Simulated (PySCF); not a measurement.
Here is a job for PySCF.
```python
from pyscf import gto, scf, cc

mol = gto.Mole()
mol.atom = '''
    C    -0.12059477   -1.69585943    0.00866156
    C     0.47895936   -0.51486817    0.00668191
    C    -0.03651961    0.73711114   -0.00446379
    H    -1.21576023   -1.89347303    0.00117367
    H     0.46167312   -2.62351069    0.01849443
    N    -0.16814039    1.90838321   -0.01213517
'''
mol.basis = '3-21g'
mol.charge = -1
mol.verbose = 4
mol.build()

mf = scf.RHF(mol)
mf.kernel()

mycc = cc.CCSD(mf)
mycc.diis_space = 3
mycc.kernel()
et = mycc.ccsd_t()
print('E(CCSD(T)) = %.10f' % (mycc.e_tot + et))
mf.analyze()
```

What does this run give for the total energy, T1 diagnostic, MP2 correlation energy, SCF-reference HOMO energy, SCF-reference HOMO-LUMO gap, number of basis functions?


* **total energy**: -168.5843 Eh
* **T1 diagnostic**: 0.014
* **MP2 correlation energy**: -0.3825 Eh
* **SCF-reference HOMO energy**: -1.80 eV
* **SCF-reference HOMO-LUMO gap**: 11.24 eV
* **number of basis functions**: 40
